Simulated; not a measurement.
Gas-phase electronic energies from the program, PBE0-D4/def2-TZVP geometries. CCSD(T)/CBS is the MP2 limit (def2-TZVPP, def2-QZVPP) plus CCSD(T) − MP2 in def2-TZVPP, frozen cores. DFT in def2-TZVPP. B3LYP here is the variant with VWN-RPA as its local correlation; programs differ in this. One conformer a species, not always the lowest.

`C=C[Si](N)(O)Cl` + `C=C(N)O` → `C=COC(=C)N` + `N[SiH](O)Cl`  (substitution at a C–Si bond)

`C=C[Si](N)(O)Cl`:

```xyz
12

C     0.303    1.824    0.582
C     0.571    0.581    0.976
Si    0.053   -0.912    0.019
N    -0.299   -0.446   -1.582
O    -1.243   -1.699    0.639
Cl    1.563   -2.302    0.189
H     0.608    2.693    1.160
H    -0.237    2.024   -0.339
H     1.112    0.436    1.909
H    -0.768   -1.107   -2.181
H     0.380    0.088   -2.103
H    -2.043   -1.179    0.731
```

`C=C(N)O`:

```xyz
9

C     0.006   -0.978   -0.695
C    -0.071    0.030    0.182
N    -0.159    1.369   -0.122
O    -0.125   -0.132    1.527
H     0.069   -0.787   -1.756
H    -0.030   -2.007   -0.363
H     0.254    1.974    0.570
H     0.103    1.603   -1.064
H    -0.046   -1.070    1.721
```

`C=COC(=C)N`:

Z-matrix (Å, degrees):
```
C
C 1 1.323
H 1 1.080 2 119.5
H 1 1.083 2 121.6 3 -179.0
O 2 1.364 1 121.4 3 177.1
H 2 1.085 1 123.6 3 -1.5
C 5 1.367 2 117.7 1 167.0
C 7 1.331 5 119.8 2 132.6
N 7 1.385 5 113.2 2 -46.8
H 8 1.079 7 119.9 5 -7.6
H 8 1.081 7 120.8 5 172.0
H 9 1.007 7 113.8 5 -174.5
H 9 1.011 7 113.9 5 -44.0
```

`N[SiH](O)Cl`:

Z-matrix (Å, degrees):
```
Si
O 1 1.631
Cl 1 2.058 2 112.6
N 1 1.700 2 111.2 3 116.8
H 1 1.474 2 103.8 3 -116.0
H 2 0.960 1 116.7 3 -67.6
H 4 1.006 1 120.7 2 -147.4
H 4 1.007 1 121.4 2 60.6
```

```json
{"level": "PBE-D4", "ΔE (kJ/mol)": "65.9"}
{"level": "ωB97M-V", "ΔE (kJ/mol)": "72.4"}
{"level": "B2PLYP", "ΔE (kJ/mol)": "67.6"}
{"level": "B3LYP", "ΔE (kJ/mol)": "62.3"}
{"level": "HF/def2-TZVPP", "ΔE (kJ/mol)": "68.5"}
{"level": "MP2/def2-TZVPP", "ΔE (kJ/mol)": "76.6"}
{"level": "SCS-MP2/def2-TZVPP", "ΔE (kJ/mol)": "72.0"}
{"level": "CCSD(T)/def2-TZVPP", "ΔE (kJ/mol)": "72.3"}
```

Q: What does CCSD(T)/CBS give? (Best estimate.)

A: The calculation gave: +74.9 kJ/mol. The listed levels differ from it by -9.0, -2.5, -7.3, -12.6, -6.4, 1.7, -2.9, -2.6 kJ/mol.

Largest T1 diagnostic among the species: 0.013.

In def2-TZVPP, CCSD(T) changes the Hartree–Fock value by +3.8 kJ/mol (the triples alone add −0.5 kJ/mol) and MP2 changes it by +8.2 kJ/mol. From PBE to PBE0 (25 % exact exchange), in def2-TZVPP and without D4, ΔE moves by +5.6 kJ/mol. The D4 term adds +5.2 kJ/mol with B3LYP and +2.8 kJ/mol with PBE0; it sums over pairs of atoms, weighted by their polarisabilities, and B3LYP, whose exchange is more repulsive, gets the larger term.

CCSD(T)/CBS has its own doubt, a few kJ/mol and more with outer-core shells, so smaller differences from it don't rank the levels.

Wall-clock times of runs on species here (8 to 13 atoms): PBE-D4/def2-TZVPP single point (4 runs), 3.1 to 4.5 s each on 2 to 4 threads, plus one NVIDIA H100 GPU for one of the runs; PBE0-D4/def2-TZVPP single point (4 runs), 2.6 to 4.2 s each on 2 to 4 threads, plus one NVIDIA H100 GPU for one of the runs; wB97M-V/def2-TZVPP single point (4 runs), 5 to 16 s each on 2 to 4 threads, plus one NVIDIA H100 GPU for one of the runs; MP2/def2-QZVPP single point (4 runs), 4.1 to 36 s each on 2 to 4 threads, plus one NVIDIA H100 GPU for one of the runs; CCSD(T)/def2-TZVPP single point (4 runs), 5.5 s to 6.2 min each on 2 to 4 threads, plus one NVIDIA H100 GPU for one of the runs; PBE0-D4/def2-TZVP vibrational analysis (2 runs), 2.2 to 2.6 min each on 2 threads. They ran on various AMD EPYC and Arm Neoverse processors (where recorded). Some hosts and some GPUs were shared, so the times are rough. The program was a development build.
